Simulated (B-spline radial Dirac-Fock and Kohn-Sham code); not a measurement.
Electron momentum distribution of Lr⁶⁵⁺: Compton profiles

System: Lr⁶⁵⁺, [Kr] 4d2.

The run's input, task.json:

```json
{"items": [{
  "Z": 103,
  "q": 65,
  "cfg": [[1, 0, 2], [2, 0, 2], [2, 1, 6], [3, 0, 2], [3, 1, 6], [3, 2, 10], [4, 0, 2], [4, 1, 6], [4, 2, 2]],
  "A": 266,
  "rrms": 5.9465,
  "do": ["scatter"],
  "s": [0.0, 0.05, 0.1, 0.15, 0.2, 0.25, 0.3, 0.35, 0.4, 0.45, 0.5, 0.6, 0.7, 0.8, 0.9, 1.0, 1.1, 1.2, 1.4, 1.6, 1.8, 2.0, 2.5, 3.0, 3.5, 4.0, 5.0, 6.0],
  "pz": [0, 0.1, 0.2, 0.3, 0.4, 0.5, 0.6, 0.8, 1.0, 1.2, 1.4, 1.6, 1.8, 2.0, 2.5, 3.0, 4.0, 5.0, 7.0, 10.0, 15.0, 20.0, 30.0, 40.0, 60.0, 100.0],
  "hv_scatter": [2000, 10000, 17479.3, 20000, 30000, 50000, 500000, 1000000]
}]}
```

Launch: `python xray_run.py task.json out`

Model: the impulse approximation on relativistic Hartree-Fock (Dirac-Fock) wave functions, averaged over the configuration. Program: a radial B-spline solver. pz is in atomic units of momentum; subshell profiles are per electron, for a selection of subshells; open shells are spread over both j values by their weights.

```csv
pz,J total,J 3d3/2,J 3d5/2,J 4p1/2,J 4d5/2
0,1.204,0.0205,0.0213,0.0524,0.0425
0.6,1.201,0.0205,0.0213,0.0524,0.0425
0.8,1.199,0.0205,0.0213,0.0524,0.0425
1,1.196,0.0205,0.0213,0.0524,0.0425
1.2,1.193,0.0205,0.0213,0.0523,0.0425
1.4,1.189,0.0205,0.0213,0.0523,0.0425
1.6,1.184,0.0205,0.0213,0.0523,0.0425
1.8,1.178,0.0205,0.0213,0.0522,0.0425
2,1.172,0.0205,0.0213,0.0521,0.0425
2.5,1.154,0.0205,0.0213,0.0517,0.0425
3,1.132,0.0205,0.0213,0.0510,0.0424
4,1.075,0.0205,0.0213,0.0484,0.0420
5,1.004,0.0205,0.0213,0.0442,0.0411
7,0.8452,0.0204,0.0212,0.0318,0.0362
10,0.6376,0.0199,0.0206,0.0137,0.0224
15,0.4364,0.0172,0.0175,0.00498,0.00530
20,0.2989,0.0127,0.0125,0.00445,0.00281
30,0.1378,0.00487,0.00441,0.000978,0.00191
40,0.07197,0.00156,0.00130,0.000301,0.000659
60,0.02542,0.000171,0.000122,0.000235,6.37e-05
100,0.006503,5.44e-06,2.85e-06,5.11e-05,1.44e-06
```

J(0) = 1.204. The 4p3/2 subshell gives the largest part, 19 %.

Mean momentum ⟨p⟩ by subshell (a.u.): 1s1/2 142, 2s1/2 50.1, 2p1/2 64.2, 2p3/2 47.4, 3s1/2 24.6, 3p1/2 29.1, 3p3/2 24.2, 3d3/2 28.9, 3d5/2 27.6, 4s1/2 14.9, 4p1/2 16.7, 4p3/2 14.8, 4d3/2 16.8, 4d5/2 16.3.

Values without a named source are computed, but for edge energies of neutral atoms, which are taken from tables.
